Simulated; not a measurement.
Species: Pd II. Configuration: [Kr] 4d9.

Method: scalar-relativistic Kohn-Sham, r2SCAN, spin-polarised, spherical densities, finite nucleus; open shells are filled with parallel spins first (spin-orbit coupling, left out, can overturn this in heavy ions); meta-GGA in the generalised Kohn-Sham scheme; Fermi nuclear charge, rms radius 4.5318 fm; computed with a radial shooting solver on a logarithmic mesh with Libxc functionals.

Energy parts (hartree):
part                        energy
total                  -5046.17055
kinetic                 5234.20654
electron-nucleus      -12175.63379
Hartree                 2039.36238
exchange-correlation    -144.10568

Orbitals (lengths in bohr, moments of r in powers of bohr; <r^-3> diverges for s and p1/2):
orbital  occ.  eigenvalue (hartree)     <r^2>      <r>      <r^4>  <r^-3>
1s down     1             -890.2694  0.001372  0.03186  4.893e-06       -
1s up       1             -890.2693  0.001372  0.03186  4.893e-06       -
2s up       1             -130.8398   0.02255   0.1383  0.0008752       -
2s down     1             -130.8309   0.02254   0.1383  0.0008752       -
2p up       3             -117.2430   0.01778   0.1206  0.0006285    3505
2p down     3             -117.2364   0.01777   0.1206  0.0006284    3505
3s up       1             -24.13819    0.1638   0.3784    0.04123       -
3s down     1             -24.13606    0.1638   0.3784    0.04122       -
3p up       3             -19.63199    0.1661   0.3781    0.04450   620.5
3p down     3             -19.62889    0.1661   0.3781    0.04448   620.2
3d up       5             -12.49396    0.1526   0.3576    0.04395   84.03
3d down     5             -12.48728    0.1526   0.3576    0.04391   84.01
4s up       1              -3.65555     1.022   0.9496      1.577       -
4s down     1              -3.62290     1.020   0.9488      1.573       -
4p up       3              -2.36903     1.249    1.044      2.476   97.21
4p down     3              -2.33467     1.248    1.043      2.475   97.54
4d up       5              -0.55573     2.542    1.444      13.36   7.496
4d down     4              -0.52304     2.607    1.459      14.33   7.426
5s up       0              -0.39162     9.411    2.873      141.0       -
5s down     0              -0.37919     9.727    2.921      151.0       -
5p up       0              -0.20886     16.82    3.821      473.0   5.391
5p down     0              -0.20369     17.41    3.888      506.7   5.017

The highest occupied level is 4d down at -14.233 eV. Summed over all electrons, <r^2> = 35.67 bohr^2, which gives a Langevin (diamagnetic) susceptibility term of -28.3 x 10^-6 cm^3/mol.

Timing: the run behind this took 0.25 s of wall time on one thread (processor not recorded).
